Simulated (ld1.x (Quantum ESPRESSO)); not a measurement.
PBE PAW dataset for aluminium, scalar-relativistic all-electron reference.

The input file (ld1.x (Quantum ESPRESSO) 7.5):

```
&input
   title='Al', zed=13., rel=1, dft='PBE', iswitch=3,
   config='[Ne] 3s2 3p1 3d-2',
   nld=3, rlderiv=3.35, eminld=-3.0, emaxld=5.0, deld=0.02
 /
 &inputp
   pseudotype=3, lpaw=.true., tm=.true., lloc=-1, rcloc=2.40,
   nlcc=.true.,
   which_augfun='BESSEL', rmatch_augfun=1.45,
   file_pseudopw='Al.UPF', file_wfcaegen='ae.wfc', file_wfcncgen='nc.wfc', file_beta='beta', file_chi='chi', file_wfcusgen='us.wfc'
 /
5
3S  1  0   2.00   0.00  1.75  2.00  0.0
3S  1  0   0.00  -0.05  1.75  2.00  0.0
3P  2  1   1.00   0.00  2.20  3.00  0.0
3P  2  1   0.00   1.80  2.20  3.00  0.0
3D  3  2  -2.00   0.40  2.85  3.10  0.0
 &test
   configts(1)='3s2 3p1'
 /
```

Command:

```bash
ld1.x < Al.in > Al.out
```

Resulting log (shortened: banner, matrices, multipoles, cross overlaps and the repeated all-electron block are left out):

```
[... start of the log left out ...]
     s(1S/1S) =  1.000000  <r> =   0.1202  <r2> =    0.0195  r(max) =   0.0779
     s(2S/2S) =  1.000000  <r> =   0.6261  <r2> =    0.4701  r(max) =   0.4954
     s(2P/2P) =  1.000000  <r> =   0.6034  <r2> =    0.4632  r(max) =   0.4264
     s(3S/3S) =  1.000000  <r> =   2.5429  <r2> =    7.5539  r(max) =   2.0856
     s(3P/3P) =  1.000000  <r> =   3.4481  <r2> =   14.3562  r(max) =   2.6447

     ------------------------ End of All-electron run ------------------------

     --------------------- Generating PAW atomic setup --------------------

      Generating local potential from pseudized AE potential:
      Matching radius rcloc =   2.4000

      Local pseudo, rcloc= 2.423 Estimated cut-off energy=     4.08 Ry

      Computing core charge for nlcc:

       r > 1.31 : true rho core
       r < 1.31 : rho core = a sin(br)/r    a=   1.82  b=   2.07

      Integrated core pseudo-charge :   1.46
      Wfc-us  3S rcutus= 1.984  Estimated cut-off energy=    11.11 Ry
      Wfc-us  3S rcutus= 1.984  Estimated cut-off energy=    11.92 Ry
      Wfc-us  3P rcutus= 3.035  Estimated cut-off energy=     8.29 Ry
      Wfc-us  3P rcutus= 3.035  Estimated cut-off energy=    17.04 Ry
      Wfc-us  3D rcutus= 3.111  Estimated cut-off energy=    11.41 Ry

     Required augmentation: BESSEL   radius:    1.450000
     Suggested rho cutoff for augmentation:  47.13 Ry

 %%%%%%%%%%%%%%%%%%%%%%%%%%%%%%%%%%%%%%%%%%%%%%%%%%%%%%%%%%%%%%%%%%%%%%%%%%%%%%
     Error in routine new_paw_hamiltonian (1):
     negative rho
 %%%%%%%%%%%%%%%%%%%%%%%%%%%%%%%%%%%%%%%%%%%%%%%%%%%%%%%%%%%%%%%%%%%%%%%%%%%%%%

     stopping ...
```

The run stopped because the spherical valence density built from the smooth waves and the augmentation charge turned negative at some radius.

The run took about 0.1 s on one core of a shared server CPU.
